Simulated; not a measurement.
Np LXIII, configuration [Ar] 3d10 4s2 4p1.

Calculated with a radial shooting solver on a logarithmic mesh with Libxc functionals: scalar-relativistic Kohn-Sham, PBE, spin-unpolarised, spherical densities, point nucleus.

Energy parts (hartree):
part                       energy
total                 -25470.7421
kinetic                30690.1359
electron-nucleus      -59858.9711
Hartree                 4028.7866
exchange-correlation    -330.6936

Orbitals (lengths in bohr, moments of r in powers of bohr; r(90%) holds 90 % of the orbital's charge):
orbital  occ.  eigenvalue (hartree)      <r^2>  r(90%)      <r>
1s          2             -4522.919  0.0002532  0.0249  0.01341
2s          2             -961.6294   0.003765  0.0879  0.05623
2p          6             -819.4587   0.003385  0.0860  0.05255
3s          2             -340.3865    0.02336   0.209   0.1429
3p          6             -300.5508    0.02483   0.218   0.1464
3d         10             -268.3201    0.02037   0.204   0.1324
4s          2             -167.9458    0.08926   0.398   0.2816
4p          1             -152.9125    0.09779   0.419   0.2938
4d          0             -140.0925    0.09552   0.419   0.2889
5s          0             -99.97968     0.2460   0.650   0.4688

The highest occupied level is 4p at -4161.0 eV. For comparison, the ionisation energy in NIST's Atomic Spectra Database is 4441 eV (theoretical). In exact Kohn-Sham theory the highest level is minus the ionisation energy; the functional's error, spin-orbit coupling or QED terms that a run lacks, the filling of open shells and the uncertainty of a tabulated value can all part the two. The density falls to 0.001 e/bohr^3 at r = 0.72 bohr. Summed over all electrons, <r^2> = 0.7040 bohr^2, which gives a Langevin (diamagnetic) susceptibility term of -0.558 x 10^-6 cm^3/mol.

Beside tabulated values, note that spin-unpolarised runs miss the spin-polarisation part of the exchange energy of open shells, and scalar-relativistic runs lack spin-orbit coupling.

Run time: the calculation behind this needed 0.1 s on one thread (processor not recorded).
